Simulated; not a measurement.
All-electron atom: Au73+ in [He] 2s1.75 2p2 3s0.25 (fractional occupations, a model configuration). All-electron calculation, scalar-relativistic Kohn-Sham, LDA (Slater exchange, Perdew-Wang correlation), spin-unpolarised, spherical densities, finite nucleus; Fermi nuclear charge, rms radius 5.4371 fm. Program: a radial shooting solver on a logarithmic mesh with Libxc functionals.

Unscreened Slater integrals over Kohn-Sham orbitals (hartree).

integral,value
"F0(3s,3s)",5.5375
"F0(3s,2p)",7.2224
"G1(3s,2p)",0.78285
"F0(3s,2s)",7.0894
"G0(3s,2s)",0.63490
"F0(3s,1s)",8.4391
"G0(3s,1s)",0.48736
"F0(2p,2p)",14.789
"F2(2p,2p)",7.0141
"F0(2p,2s)",13.769
"G1(2p,2s)",7.8603
"F0(2p,1s)",20.103
"G1(2p,1s)",3.9700
"F0(2s,2s)",13.140
"F0(2s,1s)",18.659
"G0(2s,1s)",1.9875
"F0(1s,1s)",56.587

Derived for the open shells (J is the average intra-shell exchange parameter used in DFT+U). 2p: J = F2/5 = 1.403 hartree.

The calculation behind this took 0.04 s on one thread (processor not recorded).
